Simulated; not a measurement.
Neutral iodine, configuration [Kr] 4d10 5s2 5p5 (the NIST ground configuration). Calculated with a radial shooting solver on a logarithmic mesh with Libxc functionals: scalar-relativistic Kohn-Sham, BLYP, spin-unpolarised, spherical densities, finite nucleus; Fermi nuclear charge, rms radius 4.75 fm.

Unscreened Slater integrals over Kohn-Sham orbitals (cm^-1).

\begin{tabular}{lr}
integral & value \\ \hline
F0(5p,5p) & 79968 \\
F2(5p,5p) & 42022 \\
F0(5p,5s) & 88489 \\
G1(5p,5s) & 56715 \\
F0(5p,4d) & 102180 \\
F2(5p,4d) & 26174 \\
G1(5p,4d) & 7913.5 \\
G3(5p,4d) & 7271.1 \\
F0(5p,4p) & 103590 \\
F2(5p,4p) & 22192 \\
G0(5p,4p) & 4098.9 \\
G2(5p,4p) & 5236.3 \\
F0(5s,5s) & 100880 \\
F0(5s,4d) & 124330 \\
G2(5s,4d) & 14858 \\
F0(5s,4p) & 126730 \\
G1(5s,4p) & 8482.5 \\
F0(4d,4d) & 215020 \\
F2(4d,4d) & 108710 \\
F4(4d,4d) & 72087 \\
F0(4d,4p) & 230190 \\
F2(4d,4p) & 116890 \\
G1(4d,4p) & 148740 \\
G3(4d,4p) & 92135 \\
F0(4p,4p) & 249050 \\
F2(4p,4p) & 130710 \\
\end{tabular}

Derived for the open shells (J is the average intra-shell exchange parameter used in DFT+U). 5p: J = F2/5 = 8404 cm^-1.

The run behind this took 0.16 s of wall time on one thread (processor not recorded).
